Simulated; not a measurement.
Results of a calculation; reference values are marked as such.
At3+, configuration [Hg] 6p2 (the NIST ground configuration). Level of theory: Dirac Kohn-Sham, PBE, spin-unpolarised, spherical densities, point nucleus; open shells are shared between the two j in proportion to 2j + 1; speed of light set to 102.777 atomic units (0.75 times the physical value, a model run) (a radial shooting solver on a logarithmic mesh with Libxc functionals).

Normalised radial functions P(r) = r R(r) (large component), r in bohr:

r,6s1/2,6p1/2
0.0005923,0.0669,0.0169
0.000927,0.0824,0.0223
0.001451,0.0988,0.0299
0.002289,0.1138,0.0408
0.003583,0.1209,0.0562
0.005608,0.1107,0.0779
0.008778,0.0699,0.1062
0.01374,-0.0109,0.1361
0.02168,-0.1173,0.1480
0.03393,-0.1699,0.1002
0.0531,-0.0569,-0.0405
0.08312,0.1854,-0.1938
0.1301,0.1736,-0.1080
0.2036,-0.2437,0.2285
0.3213,-0.1764,0.1538
0.5028,0.4619,-0.3827
0.787,0.0980,-0.1904
1.232,-0.8291,0.6388
1.928,-0.7566,0.8071
3.042,-0.2036,0.3262
4.761,-0.0139,0.0401
7.452,-0.0001,0.0008

6s1/2: eigenvalue -55.730 eV, 5 radial nodes at r = 0.0131, 0.0593, 0.160, 0.363, 0.822 bohr, <r> = 1.63 bohr, 90 % of the charge inside 2.33 bohr. 6p1/2: eigenvalue -40.796 eV, 4 radial nodes at r = 0.0478, 0.152, 0.366, 0.875 bohr, <r> = 1.87 bohr, 90 % of the charge inside 2.70 bohr.

The calculation behind this needed 0.25 s on one thread (processor not recorded).
